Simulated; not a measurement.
H2B2Cl, SMILES `B[B-]Cl` (charge -1, multiplicity 3).

Cartesian coordinates (Å):
SMILES: B[B-]Cl
```xyz
5

B     -0.6740    -0.1007     0.0074
B      0.8761    -0.5458     0.1402
Cl     2.3833     0.4817    -0.0537
H     -1.5887    -0.8776     0.1588
H     -0.9966     1.0424    -0.2527
```
Charge -1, spin multiplicity 3.

Q: Give the CASSCF energy and the corrected energy for frozen-core SC-NEVPT2@CASSCF(2e,2o)/aug-cc-pVTZ // B3LYP-D3(BJ)/def2-TZVPD.

A: 
The CASSCF energy is -510.0348 Ha and the corrected energy comes out as -510.4227 Ha. A triplet in a (2e,2o) space is a single configuration, so both natural occupations are 1 by construction and the CASSCF energy equals the restricted open-shell Hartree–Fock energy.
